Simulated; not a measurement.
A set of 12 reactions (isomerisation), with CCSD(T)/CBS values in kJ/mol:

| reaction | ΔE |
| --- | --- |
| `OC[SiH](O)[SiH3]` → `O[SiH2]C(O)[SiH3]` | -1.3 |
| `C[SiH2]B(O)O` → `OCBO[SiH3]` | 120.3 |
| `C[C@@H]1CCCC[C@H]1C` → `CC1(C)CCCCC1` | -11.0 |
| `C=CCOC=O` → `COC1C=CO1` | 164.1 |
| `BC[SiH2]F` → `CB(F)[SiH3]` | 23.1 |
| `B/C=N\BO` → `BB(O)N=C` | 32.3 |
| `C=N/C([SiH3])=C\O` → `C=C/N=C/O[SiH3]` | -148.6 |
| `O=CCOCO` → `COCOC=O` | -38.3 |
| `O=CCOCF` → `OC1(O)CC1F` | 35.1 |
| `COB(C)OC` → `CC(C)B(O)O` | -98.2 |
| `C#C[Si](C)(C)Cl` → `C=C[SiH](Cl)C=C` | 48.2 |
| `C1=N[SiH2]C1` → `C[SiH]1C=N1` | 38.3 |

Isolated molecules relaxed with PBE0-D4/def2-TZVP; ΔE leaves out vibrations. CBS: MP2 limit from def2 TZ/QZ plus the TZ coupled-cluster correction, frozen cores. Double bonds are as drawn, so ΔE can hold a change between cis and trans. DFT in def2-TZVPP. B3LYP here is the variant with VWN-RPA as its local correlation; programs differ in this. Each species was taken in one conformer, which may not be the lowest. Close contacts that the SMILES don't draw, and that count in the energies: N···B 1.92 Å in `B/C=N\BO`.

(1) Give the mean, mean absolute and largest difference (level minus CCSD(T)/CBS, kJ/mol) for: PBE-D4, r2SCAN-D4, PBE0-D4, ωB97M-V, B2PLYP, PBE, r2SCAN, PBE0, B3LYP, MP2/def2-TZVPP, CCSD(T)/def2-TZVPP, HF/def2-QZVPP, SCS-MP2/def2-QZVPP, CCSD/CBS(def2). (Best estimate.)

The largest T1 diagnostic in the set is 0.016, for `B/C=N\BO` (customary mark 0.02).

CCSD(T)/CBS is a level of theory with its own doubt, and the functionals carry their triple-zeta basis error, so these figures describe this set and don't rank the functionals.

Results:

(1) The calculation gave: 
| level | mean | mean absolute | largest |
| --- | --- | --- | --- |
| PBE-D4 | 0.2 | 9.9 | -24.6 |
| r2SCAN-D4 | -0.1 | 5.8 | -11.3 |
| PBE0-D4 | -1.2 | 7.3 | -16.4 |
| ωB97M-V | -0.9 | 2.4 | 5.5 |
| B2PLYP | 0.8 | 5.4 | 12.5 |
| PBE | 0.0 | 9.8 | -25.4 |
| r2SCAN | -0.2 | 5.9 | -11.5 |
| PBE0 | -1.4 | 7.1 | -16.9 |
| B3LYP | 0.2 | 9.3 | 19.8 |
| MP2/def2-TZVPP | 0.7 | 5.5 | 16.8 |
| CCSD(T)/def2-TZVPP | 0.1 | 1.9 | -5.3 |
| HF/def2-QZVPP | -0.8 | 19.2 | -37.5 |
| SCS-MP2/def2-QZVPP | 0.9 | 4.7 | -9.8 |
| CCSD/CBS(def2) | -0.4 | 2.2 | -7.1 |

Wall-clock times of runs on species here (9 to 24 atoms): PBE-D4/def2-TZVPP single point (24 runs), 1.5 to 18 s each on 2 to 5 threads, plus one NVIDIA H100 GPU for 6 of the runs; B97M-V/def2-TZVPP single point (9 runs), 3.8 to 19 s each on 2 to 5 threads, plus one NVIDIA H100 GPU for one of the runs; MP2/def2-QZVPP single point (24 runs), 3.5 to 56 s each on 2 to 5 threads, plus one NVIDIA H100 GPU for 6 of the runs; CCSD(T)/def2-TZVPP single point (24 runs), 4.5 s to 16 min each on 2 to 5 threads, plus one NVIDIA H100 GPU for 6 of the runs. They ran on various AMD EPYC, Arm Neoverse and Intel Xeon processors (where recorded). Some hosts and some GPUs were shared with other jobs. The program was a development build.
